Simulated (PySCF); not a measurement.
Record of a relaxation.

Tc(SiF3)(CO)5, C₅F₃O₅SiTc (singlet state).
Bonds: Tc1–Si2, Tc1–C6, Tc1–C8, Tc1–C10, Tc1–C12, Tc1–C14, Si2–F3, Si2–F4, Si2–F5, C6–O7, C8–O9, C10–O11, C12–O13, C14–O15.

Computed by this run: PBE0-D3(BJ)/def2-SVP geometry optimisation, gas phase, def2 core potentials past Kr in PySCF; density fitting, grid level 1; the optimiser is geomeTRIC in internal coordinates, started from a GFN2-xTB structure with every atom displaced at random (about 0.03 Å). 10 of its 14 geometries are shown. The frame can shift and turn from step to step; on so coarse a grid that alone can change the energy by a few meV, and forces under 0.02 eV/Å are noise.

Step 0: E = -33607.2335 eV, largest atomic force 6.516 eV/Å
```
atom  x, y, z in Å  |  force x, y, z in eV/Å
Tc1     0.066   -0.081   -0.535   -3.083   4.014  -0.335
Si2    -0.033   -0.008    1.955    2.285   0.681   1.699
F3     -1.022    1.066    2.689    0.172   0.070  -0.676
F4      1.460    0.299    2.743   -1.858  -0.255  -1.370
F5     -0.483   -1.348    2.711   -0.251  -0.801  -0.073
C6     -0.005    0.003   -2.509    0.655  -0.710   0.548
O7      0.035   -0.025   -3.641   -0.247   0.237  -0.745
C8      2.015    0.005   -0.483   -5.546  -0.948   0.006
O9      3.098    0.006   -0.347    6.492   0.299   0.479
C10    -1.967    0.003   -0.433   -1.871  -0.454   0.358
O11    -3.121    0.014   -0.368    2.442   0.138  -0.186
C12     0.037    1.962   -0.448   -0.132   3.223   0.103
O13    -0.051    3.125   -0.434    0.296  -3.623   0.020
C14    -0.051   -1.960   -0.448    1.180  -5.575   0.259
O15    -0.011   -3.136   -0.410   -0.533   3.705  -0.086
```

Step 1: E = -33607.9382 eV, largest atomic force 2.055 eV/Å
```
atom  x, y, z in Å  |  force x, y, z in eV/Å
Tc1     0.020   -0.046   -0.537   -1.134   1.712  -0.073
Si2     0.023    0.007    1.932    0.986   0.224   0.772
F3     -0.950    1.103    2.638    0.093   0.018  -0.285
F4      1.509    0.319    2.604   -0.946  -0.128  -0.564
F5     -0.409   -1.366    2.665   -0.103  -0.291  -0.042
C6     -0.034   -0.015   -2.520    0.545  -0.309   0.200
O7     -0.021   -0.037   -3.657   -0.171   0.118  -0.230
C8      1.999   -0.033   -0.356   -1.279  -0.278  -0.077
O9      3.112   -0.036   -0.188    1.327   0.075   0.080
C10    -1.991    0.020   -0.487    0.197  -0.289   0.233
O11    -3.128    0.042   -0.459    0.162   0.082  -0.024
C12    -0.015    1.978   -0.406    0.008  -0.004  -0.133
O13    -0.102    3.112   -0.359    0.092  -0.395   0.084
C14    -0.033   -1.989   -0.437    0.407  -1.497   0.045
O15    -0.012   -3.135   -0.389   -0.184   0.963   0.014
```

Step 3: E = -33608.0570 eV, largest atomic force 0.383 eV/Å
```
atom  x, y, z in Å  |  force x, y, z in eV/Å
Tc1    -0.004   -0.009   -0.544    0.212  -0.164   0.062
Si2     0.015    0.003    1.919   -0.354  -0.098  -0.107
F3     -0.968    1.116    2.568    0.001   0.012   0.038
F4      1.462    0.317    2.561    0.253   0.033   0.148
F5     -0.442   -1.395    2.606    0.033   0.057  -0.010
C6     -0.005   -0.024   -2.529    0.034   0.066  -0.074
O7     -0.012   -0.034   -3.669    0.004  -0.010   0.068
C8      1.975   -0.016   -0.370    0.368   0.022  -0.102
O9      3.109   -0.010   -0.255   -0.296  -0.019  -0.003
C10    -1.982    0.005   -0.443   -0.023   0.068   0.007
O11    -3.117    0.022   -0.384   -0.090  -0.020   0.041
C12     0.008    1.968   -0.386   -0.191  -0.094  -0.136
O13    -0.023    3.099   -0.289    0.080   0.186   0.070
C14    -0.021   -1.993   -0.413   -0.031   0.189  -0.049
O15    -0.028   -3.124   -0.328    0.002  -0.227   0.047
```

Step 4: E = -33608.0650 eV, largest atomic force 0.155 eV/Å
```
atom  x, y, z in Å  |  force x, y, z in eV/Å
Tc1     0.007   -0.009   -0.545   -0.082   0.005   0.011
Si2     0.001   -0.003    1.925    0.067   0.029   0.014
F3     -0.987    1.107    2.576    0.012   0.005  -0.009
F4      1.448    0.303    2.595   -0.065  -0.024  -0.037
F5     -0.466   -1.400    2.604    0.004  -0.003  -0.008
C6      0.004   -0.013   -2.530    0.026  -0.005   0.033
O7      0.001   -0.022   -3.669   -0.007   0.008  -0.009
C8      1.994   -0.032   -0.409   -0.043   0.077   0.008
O9      3.126   -0.039   -0.311   -0.003  -0.023  -0.004
C10    -1.979    0.021   -0.417   -0.018  -0.034  -0.010
O11    -3.114    0.042   -0.337    0.088   0.003   0.021
C12    -0.008    1.977   -0.404    0.008   0.052  -0.019
O13    -0.043    3.111   -0.312    0.028  -0.118   0.015
C14    -0.007   -1.993   -0.407   -0.004  -0.128  -0.009
O15    -0.010   -3.127   -0.314   -0.011   0.154   0.005
```

Step 6: E = -33608.0679 eV, largest atomic force 0.053 eV/Å
```
atom  x, y, z in Å  |  force x, y, z in eV/Å
Tc1     0.000   -0.008   -0.548    0.018  -0.033  -0.022
Si2     0.007   -0.005    1.917   -0.025   0.009  -0.005
F3     -0.969    1.112    2.571    0.005   0.002   0.007
F4      1.458    0.289    2.578    0.027  -0.003   0.012
F5     -0.465   -1.401    2.594   -0.002   0.003   0.003
C6     -0.006   -0.010   -2.532   -0.007  -0.006  -0.018
O7     -0.012   -0.013   -3.672    0.002   0.004   0.003
C8      1.984   -0.017   -0.417    0.035  -0.002  -0.008
O9      3.117   -0.020   -0.323   -0.017  -0.002   0.003
C10    -1.980    0.012   -0.403   -0.005   0.003  -0.002
O11    -3.113    0.027   -0.304   -0.028   0.000   0.015
C12     0.004    1.972   -0.406   -0.020  -0.001   0.014
O13    -0.005    3.104   -0.302    0.012   0.034   0.003
C14    -0.020   -1.992   -0.405    0.009   0.043  -0.012
O15    -0.033   -3.124   -0.303   -0.005  -0.052   0.009
```

Step 7: E = -33608.0684 eV, largest atomic force 0.052 eV/Å
```
atom  x, y, z in Å  |  force x, y, z in eV/Å
Tc1    -0.004   -0.010   -0.552    0.004  -0.032   0.005
Si2     0.014    0.000    1.913   -0.029  -0.018  -0.010
F3     -0.952    1.125    2.569    0.003   0.004   0.003
F4      1.469    0.285    2.568    0.033   0.002   0.012
F5     -0.463   -1.392    2.596   -0.003   0.005   0.002
C6     -0.016   -0.011   -2.537   -0.013   0.016  -0.009
O7     -0.023   -0.011   -3.677    0.003  -0.002   0.006
C8      1.981   -0.024   -0.427   -0.003   0.012  -0.020
O9      3.114   -0.029   -0.335    0.015  -0.005   0.006
C10    -1.983    0.011   -0.393   -0.008  -0.003  -0.001
O11    -3.115    0.027   -0.279   -0.009   0.001   0.005
C12     0.002    1.970   -0.397    0.020   0.007  -0.008
O13     0.003    3.102   -0.281   -0.007   0.010   0.000
C14    -0.023   -1.994   -0.413   -0.007   0.051   0.005
O15    -0.037   -3.126   -0.310    0.001  -0.047   0.002
```

Step 9: E = -33608.0686 eV, largest atomic force 0.035 eV/Å
```
atom  x, y, z in Å  |  force x, y, z in eV/Å
Tc1    -0.012   -0.010   -0.556   -0.009   0.016   0.006
Si2     0.034   -0.005    1.910    0.025   0.000   0.009
F3     -0.903    1.137    2.578    0.001   0.001  -0.005
F4      1.503    0.251    2.550   -0.017  -0.003  -0.010
F5     -0.462   -1.387    2.596   -0.001  -0.001  -0.001
C6     -0.048   -0.001   -2.541   -0.006  -0.001   0.008
O7     -0.064    0.006   -3.680   -0.005  -0.001  -0.003
C8      1.975   -0.031   -0.457   -0.031  -0.001  -0.002
O9      3.108   -0.043   -0.375    0.027   0.000  -0.003
C10    -1.990    0.016   -0.362    0.001   0.001   0.011
O11    -3.118    0.033   -0.219    0.007   0.002  -0.011
C12     0.009    1.972   -0.399    0.029   0.002   0.013
O13     0.026    3.103   -0.279   -0.016  -0.010  -0.011
C14    -0.036   -1.993   -0.415   -0.012  -0.032   0.007
O15    -0.056   -3.124   -0.306    0.006   0.029  -0.009
```

Step 10: E = -33608.0688 eV, largest atomic force 0.025 eV/Å
```
atom  x, y, z in Å  |  force x, y, z in eV/Å
Tc1    -0.013   -0.010   -0.555   -0.004   0.018   0.003
Si2     0.041   -0.006    1.911    0.021  -0.002   0.004
F3     -0.890    1.140    2.581    0.000   0.002  -0.003
F4      1.512    0.245    2.547   -0.011  -0.002  -0.004
F5     -0.460   -1.387    2.599    0.002  -0.001  -0.001
C6     -0.058    0.001   -2.539    0.001  -0.003   0.003
O7     -0.080    0.009   -3.678   -0.007   0.000  -0.003
C8      1.974   -0.036   -0.465    0.008  -0.003   0.011
O9      3.108   -0.050   -0.389   -0.010   0.000  -0.009
C10    -1.989    0.021   -0.353    0.001   0.001   0.006
O11    -3.118    0.040   -0.210    0.000   0.003  -0.005
C12     0.013    1.972   -0.397    0.008  -0.006   0.002
O13     0.027    3.103   -0.281   -0.004   0.003  -0.002
C14    -0.041   -1.993   -0.416   -0.006  -0.024   0.001
O15    -0.059   -3.124   -0.311    0.002   0.015  -0.004
```

Step 12: E = -33608.0686 eV, largest atomic force under 0.02 eV/Å
```
atom  x, y, z in Å  |  force x, y, z in eV/Å
Tc1    -0.016   -0.009   -0.552    0.002   0.000   0.002
Si2     0.061   -0.010    1.912   -0.002  -0.001  -0.004
F3     -0.858    1.142    2.588   -0.001  -0.001   0.002
F4      1.538    0.230    2.538    0.004   0.003   0.003
F5     -0.445   -1.387    2.602    0.004  -0.002   0.000
C6     -0.086    0.006   -2.536    0.004  -0.001  -0.002
O7     -0.124    0.015   -3.675   -0.006   0.000   0.000
C8      1.971   -0.046   -0.484    0.018  -0.002   0.005
O9      3.106   -0.067   -0.421   -0.017   0.000  -0.005
C10    -1.991    0.033   -0.333    0.000   0.002  -0.002
O11    -3.118    0.059   -0.183   -0.003   0.003   0.003
C12     0.020    1.972   -0.394   -0.007  -0.002  -0.006
O13     0.036    3.103   -0.279    0.007   0.005   0.004
C14    -0.053   -1.993   -0.419    0.002   0.003  -0.003
O15    -0.073   -3.125   -0.319   -0.004  -0.005   0.001
```

Step 13: E = -33608.0686 eV, largest atomic force under 0.02 eV/Å
```
atom  x, y, z in Å  |  force x, y, z in eV/Å
Tc1    -0.017   -0.008   -0.553    0.001  -0.002   0.002
Si2     0.062   -0.011    1.912   -0.002   0.000  -0.002
F3     -0.857    1.142    2.589   -0.001  -0.002   0.002
F4      1.539    0.229    2.537    0.003   0.002   0.001
F5     -0.444   -1.388    2.602    0.004  -0.002   0.000
C6     -0.088    0.006   -2.536    0.002   0.000  -0.001
O7     -0.128    0.015   -3.675   -0.004   0.000   0.001
C8      1.971   -0.046   -0.486    0.005  -0.002   0.001
O9      3.106   -0.067   -0.424   -0.004  -0.001  -0.003
C10    -1.991    0.034   -0.332    0.000   0.002  -0.001
O11    -3.118    0.061   -0.181   -0.001   0.002   0.003
C12     0.021    1.972   -0.393   -0.004   0.001  -0.003
O13     0.038    3.103   -0.278    0.005   0.000   0.003
C14    -0.054   -1.992   -0.420    0.001   0.004  -0.001
O15    -0.075   -3.125   -0.320   -0.004  -0.003   0.001
```

Task: Summarise the path.

Result: The energy falls by 19.26 kcal/mol from step 0 to step 13; nine tenths of that is first reached at step 2. It never rises by more than 0.2 meV. The largest force goes from 6.516 to under 0.02 eV/Å. Among the bonds Tc1–C14 changes most, from 1.885 to 1.989 Å; the atoms move by 0.096 Å rms after alignment.

Task: Follow the three bonds and two angles with the largest change from start to end.

Result: 
```
step  E above end (kcal/mol)  largest force (eV/Å)  Tc1–C14 (Å)  Si2–F4 (Å)  Tc1–C12 (Å)  C8–Tc1–C14 (°)  Tc1–Si2–F3 (°)
   0                   19.26                 6.516        1.885       1.715        2.045            96.0           119.5
   1                    3.01                 2.055        1.947       1.661        2.028            91.6           116.6
   2                    1.28                 0.845        1.980       1.616        1.992            90.4           114.2
   3                    0.27                 0.383        1.988       1.613        1.983            89.9           113.5
   4                    0.08                 0.155        1.989       1.624        1.991            89.5           113.9
   5                    0.03                 0.066        1.989       1.623        1.988            90.3           113.8
   6                    0.02                 0.053        1.989       1.621        1.985            90.0           113.8
   7                    0.01                 0.052        1.989       1.621        1.986            89.9           113.8
   8                    0.00                 0.055        1.989       1.622        1.988            89.9           113.8
   9                    0.00                 0.035        1.988       1.622        1.988            89.9           113.7
  10                    0.00                 0.025        1.988       1.622        1.988            89.9           113.7
  11                    0.00                 0.028        1.988       1.622        1.988            89.9           113.5
  12                    0.00            under 0.02        1.989       1.622        1.987            89.9           113.5
  13                    0.00            under 0.02        1.989       1.622        1.987            89.9           113.5
```

The cost below is that of the whole optimisation. Time: 4.3 min wall, 10 min CPU; peak memory 1.5 GiB. Hardware: 2 threads of an Intel Xeon 6975P-C (shared host).
